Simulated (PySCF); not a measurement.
C2H4BFO2, SMILES O[C@@H]1COB1F. Atoms are numbered in the order given.

```xyz
10

O      1.6486    -1.1612    -0.0507
C      0.3750    -0.7547     0.3435
C     -0.8308    -0.9736    -0.6038
O     -1.3029     0.3973    -0.4834
B     -0.2100     0.7258     0.2507
F      0.1087     1.9393     0.6483
H      2.0137    -0.5168    -0.6635
H      0.1685    -1.2109     1.3266
H     -0.5319    -1.1945    -1.6403
H     -1.6099    -1.6790    -0.2767
```

Geometry optimised at PBE0-D3(BJ)/def2-SVP. The structure was generated by enumeration; whether it is a known compound was not checked. The values are those of a single conformer.

Two levels are set side by side: PBE/pcSseg-1 (PySCF) and KT2/pcSseg-1 (PySCF). GIAO shifts against BF3 (¹¹B), CFCl3 (¹⁹F), H2O (¹⁷O), TMS (¹H), TMS (¹³C) at the same level; non-relativistic, no solvent, atoms listed together averaged. Differences are taken from unrounded values.

```tsv
quantity	KT2
δ(¹⁷O) of O1 (ppm)	36.7
δ(¹³C) of C2 (ppm)	69.7
δ(¹³C) of C3 (ppm)	77.9
δ(¹⁷O) of O4 (ppm)	199.9
δ(¹¹B) of B5 (ppm)	14.5
δ(¹⁹F) of F6 (ppm)	-113.9
δ(¹H) of H7 (ppm)	0.77
δ(¹H) of H8 (ppm)	4.65
```

Problem. What does PBE give, and how far is it from KT2? (An estimate is asked for; the answer gives what the named calculation found.)

Solution. 
| quantity | PBE | PBE minus KT2 |
|---|---|---|
| δ(¹⁷O) of O1 (ppm) | 37.2 | 0.5 |
| δ(¹³C) of C2 (ppm) | 69.6 | -0.1 |
| δ(¹³C) of C3 (ppm) | 80.3 | 2.3 |
| δ(¹⁷O) of O4 (ppm) | 209.9 | 9.9 |
| δ(¹¹B) of B5 (ppm) | 15.8 | 1.3 |
| δ(¹⁹F) of F6 (ppm) | -103.1 | 10.8 |
| δ(¹H) of H7 (ppm) | 0.71 | -0.06 |
| δ(¹H) of H8 (ppm) | 4.60 | -0.05 |

Rough cost on one machine, each run with all the roots and properties that it gave: KT2 against PBE within a factor of 2.
